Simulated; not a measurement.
Cost and result up the ladder for 1-butyl-3-methylimidazolium nonaflate (C12H15F9N2O3S) (42 atoms). The state is a singlet with charge 0. Geometry: PBE-D4/def2-SVP.

```xyz
42

C    -2.958    3.027   -3.816
C    -2.084    1.795   -3.580
C    -2.140    1.284   -2.137
C    -1.309    0.031   -1.867
N     0.133    0.241   -2.074
C     0.900   -0.241   -3.114
C     2.213    0.036   -2.812
N     2.219    0.687   -1.593
C     3.391    1.009   -0.780
C     0.950    0.788   -1.156
H    -4.024    2.814   -3.593
H    -2.899    3.375   -4.867
H    -2.648    3.872   -3.167
H    -2.396    0.975   -4.267
H    -1.030    2.029   -3.850
H    -1.828    2.087   -1.433
H    -3.189    1.041   -1.862
H    -1.408   -0.319   -0.816
H    -1.600   -0.799   -2.540
H     0.456   -0.756   -3.970
H     3.136   -0.186   -3.355
H     3.395    2.087   -0.528
H     4.301    0.763   -1.357
H     3.323    0.398    0.148
H     0.633    1.142   -0.168
O     2.013   -0.591    1.432
S     0.762   -1.288    0.985
O    -0.482   -0.442    1.103
O     0.875   -2.037   -0.302
C     0.500   -2.648    2.271
F    -0.733   -3.176    2.092
F     1.422   -3.615    2.044
C     0.656   -2.236    3.769
F     1.951   -1.941    4.014
F     0.320   -3.338    4.509
C    -0.227   -1.051    4.272
F     0.304    0.115    3.845
F    -1.490   -1.181    3.803
C    -0.325   -0.968    5.833
F    -0.866    0.217    6.169
F    -1.106   -1.943    6.321
F     0.892   -1.057    6.397
```

The program on 2 threads of AMD EPYC 7R13 on a shared host and a share (18 GiB) of an NVIDIA H100 80GB HBM3. Times are rough, and most runs start from the orbitals of an earlier one. r2SCAN0-D4/def2-TZVP serves as the yardstick here, not as an exact answer. Differences are given only for rows in sets of like size (and for xTB, whose basis is part of the method), since another set adds its own error. Binding counts from free atoms at the same level (C triplet, N quartet, H doublet, O triplet, S triplet, F doublet; other spins of the atoms weren't run), without zero-point energy or a counterpoise term.

Correlated methods freeze 31 core orbitals. The rows differ in basis, and correlated rows in double-zeta sets carry the largest basis error. Single mean-field runs in def2-SVP, def2-TZVP are fitted with def2-universal-jkfit.

Correlated methods converge slowly with the basis, most of all in double-zeta sets.

```
                             level  functions  wall time
                         HF/STO-3G        154      8.5 s
                  PBE0-D4/def2-SVP        457       13 s
                      MP2/def2-SVP        457       13 s
                   PBE-D4/def2-SVP        457       15 s
                 PBE0-D4/def2-TZVP        933       16 s
               r2SCAN-D4/def2-TZVP        933       16 s
                      HF/def2-TZVP        933       16 s
    PBE-D4/def2-TZVP (with forces)        933       22 s
r2SCAN0-D4/def2-TZVP (with forces)        933       22 s
```

Q: Estimate what each level gives for the binding energy per atom (eV).

A: 
```csv
level,binding energy per atom (eV),difference from r2SCAN0-D4/def2-TZVP (eV)
HF/STO-3G,2.86,–
PBE0-D4/def2-SVP,4.41,–
MP2/def2-SVP,4.21,–
PBE-D4/def2-SVP,4.58,–
PBE0-D4/def2-TZVP,4.36,0.13
r2SCAN-D4/def2-TZVP,4.36,0.13
HF/def2-TZVP,2.90,-1.33
PBE-D4/def2-TZVP (with forces),4.52,0.29
r2SCAN0-D4/def2-TZVP (with forces),4.23,0.00
```
